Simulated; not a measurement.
Basis sets compared for mer-Cr(acnac)3 (C₁₅H₂₄CrN₃O₃). The state is a quartet with charge 0. Geometry PBE-D4/def2-SVP. The program on 4 threads of AMD EPYC 7R13 on a shared host and a share (37 GiB) of an NVIDIA H100 80GB HBM3; times are rough, and most runs start from earlier orbitals.

```csv
atom,x (Å),y (Å),z (Å)
Cr1,-0.027,-0.005,-0.006
O2,0.442,-0.802,-1.744
C3,0.557,-0.228,-2.890
C4,1.047,-1.129,-4.002
C5,0.263,1.121,-3.160
C6,-0.232,2.044,-2.197
C7,-0.607,3.440,-2.650
N8,-0.396,1.723,-0.924
H9,1.069,-0.626,-4.986
H10,2.066,-1.494,-3.758
H11,0.399,-2.028,-4.062
H12,0.389,1.478,-4.191
H13,-0.375,3.608,-3.718
H14,-0.069,4.203,-2.050
H15,-1.694,3.614,-2.501
H16,-0.795,2.464,-0.336
O17,0.403,-1.698,0.913
C18,1.510,-2.092,1.432
C19,1.468,-3.479,2.036
C20,2.703,-1.349,1.469
C21,2.851,-0.048,0.916
C22,4.195,0.641,1.039
N23,1.868,0.587,0.302
H24,2.425,-3.773,2.505
H25,0.657,-3.528,2.792
H26,1.209,-4.215,1.247
H27,3.578,-1.803,1.951
H28,4.947,0.003,1.539
H29,4.095,1.580,1.622
H30,4.584,0.916,0.036
H31,2.123,1.518,-0.047
O32,-0.598,0.833,1.676
C33,-1.724,0.717,2.297
C34,-1.768,1.404,3.645
C35,-2.851,0.030,1.824
C36,-2.919,-0.635,0.565
C37,-4.207,-1.333,0.182
N38,-1.900,-0.671,-0.271
H39,-2.772,1.375,4.108
H40,-1.040,0.919,4.330
H41,-1.442,2.459,3.535
H42,-3.747,0.014,2.459
H43,-5.018,-1.143,0.910
H44,-4.045,-2.430,0.124
H45,-4.549,-0.998,-0.820
H46,-2.073,-1.187,-1.141
```

Single mean-field runs in def2-SVP, def2-TZVP are fitted with def2-universal-jkfit.

Binding counts from free atoms (Cr septet, O triplet, C triplet, N quartet, H doublet) in the same basis, without a counterpoise term.

```json
{"level": "PBE-D4/def2-SVP", "functions": "445", "energy (Eh)": "-2018.4468", "HOMO (eV)": "-3.74", "LUMO (eV)": "-2.25", "binding per atom (eV)": "4.75", "wall time": "7 s"}
{"level": "PBE0-D4/def2-SVP", "functions": "445", "energy (Eh)": "-2018.5159", "HOMO (eV)": "-5.32", "LUMO (eV)": "-1.19", "binding per atom (eV)": "4.62", "wall time": "9.5 s"}
```

(1) Estimate the rows for PBE-D4/def2-TZVP, PBE0-D4/def2-TZVP (with forces).

Results:

(1) 
```
                          level  functions  energy (Eh)  HOMO (eV)  LUMO (eV)  binding per atom (eV)  wall time
               PBE-D4/def2-TZVP        840   -2019.6617      -3.83      -2.39                   4.68        8 s
PBE0-D4/def2-TZVP (with forces)        840   -2019.7177      -5.42      -1.31                   4.55       13 s
```
